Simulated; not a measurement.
Values are calculated unless marked as measured or tabulated.
Db4+, configuration [Rn] 5f14 6d0.5 7p0.5 (fractional occupations, a model configuration). Code: a radial shooting solver on a logarithmic mesh with Libxc functionals. Model: Dirac Kohn-Sham, PBE, spin-unpolarised, spherical densities, finite nucleus; open shells fill j = l - 1/2 first; Fermi nuclear charge, rms radius 5.96 fm (estimated from 0.836 A^(1/3) + 0.57 fm).

X-ray form factor f0, the Fourier transform of the density (f0(0) = 101):

sin(theta)/lambda (1/angstrom)  f0 (electrons)
0.05                                   100.157
0.1                                     97.784
0.15                                    94.257
0.2                                     90.006
0.25                                    85.395
0.3                                     80.701
0.4                                     71.795
0.5                                     64.123
0.6                                     57.792
0.8                                     48.260
1                                       41.449
1.25                                    35.125
1.5                                     30.126
2                                       22.305

The calculation behind this took 0.18 s (wall time) on one thread (processor not recorded).
